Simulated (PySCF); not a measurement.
GeCl2, SMILES [Cl][Ge][Cl] (connectivity only; charge and spin as stated), neutral, multiplicity 1. Heavy atoms are numbered as in [Ge:1]([Cl:2])[Cl:3].

Geometry: PBE0-D3(BJ)/def2-TZVP. The isomer is the one that the SMILES or the coordinates give; other isomers of the formula were not compared.

All values below come from PySCF with PBE/def2-TZVPD.

Atomic charges (e), one atom of each kind:

```json
[
 {"atom": "Ge1", "IAO": "0.53", "meta-Löwdin": "0.50"},
 {"atom": "Cl2", "IAO": "-0.26", "meta-Löwdin": "-0.25"}
]
```
